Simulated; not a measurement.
Consider the ligand exchange at a Mo–O bond: `C[O][Mo](=[O])([OH])([Cl])[Cl]` + HCl → `C[O][Mo](=[O])([Cl])([Cl])[Cl]` + H₂O.

Calculated with an electronic-structure code (gas phase, PBE0-D4/def2-TZVP geometries, no zero-point term in ΔE). CCSD(T)/CBS is the MP2 limit (def2-TZVPP, def2-QZVPP) plus CCSD(T) − MP2 in def2-TZVPP, frozen cores. This one scheme is used for every species. Functionals use def2-TZVPP. Elements past krypton have def2 core potentials. For Mo outer-core shells are correlated without core-valence functions, which leaves a few kJ/mol of doubt a bond. Each species was taken in one conformer, which may not be the lowest.

CCSD(T)/CBS gives -17.6 kJ/mol.

Another level gave -13.2 kJ/mol. Which?
A. revPBE-D4/def2-TZVPP
B. PBE-QIDH/def2-TZVPP
C. BHLYP/def2-TZVPP
D. LC-ωPBE/def2-TZVPP

A. revPBE-D4 -13.2, BHLYP -5.9, PBE-QIDH -18.1, LC-ωPBE 0.8 kJ/mol.

Largest T1 diagnostic among the species: 0.025, so the coupled-cluster value is less sure than usual.

At CCSD(T), def2-SVP lies +18.7 kJ/mol from the extrapolated value and def2-TZVPP +8.4 kJ/mol. The D4 term adds −4.1 kJ/mol with B3LYP and −2.1 kJ/mol with PBE0; it sums over pairs of atoms, weighted by their polarisabilities, and B3LYP, whose exchange is more repulsive, gets the larger term. Leaving LDA and LC-ωPBE aside and taking each functional with its dispersion term where it has one, the values, not all of them listed here, spread over 16.8 kJ/mol, from PBE-QIDH to CAM-B3LYP-D4. LDA lies +3.1 kJ/mol from PBE without D4.

B3LYP here is the variant with VWN-RPA as its local correlation; programs differ in this.

CCSD(T)/CBS has its own doubt, a few kJ/mol and more with outer-core shells, so smaller differences from it don't rank the levels.

Wall-clock times of runs on species here (2 to 11 atoms): CCSD(T)/def2-SVP single point (4 runs), 0.1 to 21 s each on 2 threads, plus one NVIDIA H100 GPU for 2 of the runs; PBE0-D4/def2-TZVP vibrational analysis (4 runs), 0.8 s to 1.9 min each on 2 threads, plus one NVIDIA H100 GPU for 2 of the runs. The processor was AMD EPYC 7R13 (where recorded). Some hosts and some GPUs were shared with other jobs. The program was a development build.
